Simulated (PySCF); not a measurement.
Bonds: B1-Se2 2.153 Å, B1-Cl11 1.820 Å, B1-Cl12 1.819 Å, B1-Cl13 1.824 Å, Se2-C3 1.931 Å, Se2-C4 1.930 Å. C3 carries H5, H6, H7; C4 carries H8, H9, H10.

Geometry: PBE0-D3(BJ)/def2-SVP; GIAO shifts from PySCF, gas phase, non-relativistic, averaged over equivalent atoms.

At PBE0/pcSseg-1 (194 basis functions, 43 s wall time on 1 thread of an Arm Neoverse V1, shared host):
| atoms | δ (ppm) |
| --- | --- |
| B1 | 10.8 |
| Se2 | 137.5 |
| C3/C4 | 20.2 |
| H5/H6/H7/H8/H9/H10 | 2.04 |
| Cl11/Cl12/Cl13 | 127.2 |

Shifts are taken against calculated references (same method and geometry level): BF3·OEt2 for ¹¹B (100.73 ppm); ⁷⁷Se (1769.71 ppm) vs Me2Se; ¹³C (184.41 ppm) and ¹H (31.27 ppm) against TMS; ³⁵Cl (943.27 ppm) against HCl.

Predict the values at wB97X-D/pcSseg-1 on the same geometry.

## Answers


| atoms | δ at wB97X-D/pcSseg-1 | change |
| --- | --- | --- |
| B1 | 9.5 | -1.3 |
| Se2 | 139.2 | +1.7 |
| C3/C4 | 19.3 | -0.9 |
| H5/H6/H7/H8/H9/H10 | 2.02 | -0.02 |
| Cl11/Cl12/Cl13 | 115.0 | -12.2 |

Scale: BF3·OEt2 for ¹¹B (σref 101.61); Me2Se for ⁷⁷Se (σref 1763.06); TMS for ¹³C (σref 184.54), ¹H (σref 31.38); ³⁵Cl (σref 939.37) vs HCl (reference shieldings calculated alike).

The largest change is at Cl11/Cl12/Cl13 (chlorine bonded to B). Cost: 194 basis functions, 49 s wall time on 1 thread of an Arm Neoverse V1, shared host.

Relativistic effects, spin–orbit coupling among them, are left out; they matter for Se and for the light atoms bonded to it. The averaged Cl atoms aren't alike in the static structure (σ from 810 to 828 ppm); the average presumes fast exchange among these sites.
